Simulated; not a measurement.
Mo II, 41 electrons, occupied as [Kr] 4d5.

Method: non-relativistic Kohn-Sham, XLYP, spin-polarised, spherical densities, point nucleus; open shells are filled with parallel spins first (spin-orbit coupling, left out, can overturn this in heavy ions); relativity is left out, which matters for an element this heavy; computed with a radial shooting solver on a logarithmic mesh with Libxc functionals.

Energy parts (eV):
total: -108240.828
kinetic: 108195.553
electron-nucleus: -257467.641
Hartree: 44355.520
exchange-correlation: -3324.260

Orbitals (lengths in bohr, moments of r in powers of bohr):
orbital  occ.  eigenvalue (eV)      <r>
1s down     1        -19336.97  0.03630
1s up       1        -19336.96  0.03630
2s up       1        -2690.188   0.1587
2s down     1        -2689.658   0.1587
2p up       3        -2478.521   0.1360
2p down     3        -2478.135   0.1360
3s up       1        -460.8725   0.4409
3s down     1        -460.6128   0.4409
3p up       3        -379.5729   0.4359
3p down     3        -379.2707   0.4358
3d up       5        -230.5787   0.4147
3d down     5        -230.1052   0.4145
4s up       1         -68.0708    1.139
4s down     1         -65.3390    1.133
4p up       3         -45.1149    1.253
4p down     3         -42.2330    1.249
4d up       5         -11.3139    1.851
4d down     0          -8.7140    1.973

The highest occupied level is 4d up at -11.314 eV. For comparison, the ionisation energy in NIST's Atomic Spectra Database is 16.2 eV (semi-empirical). In exact Kohn-Sham theory the highest level is minus the ionisation energy, but local and semilocal functionals leave it too shallow, through self-interaction and a potential that decays too fast; potentials with the right tail come closer.

Timing: the run behind this took 0.16 s on one thread (processor not recorded).
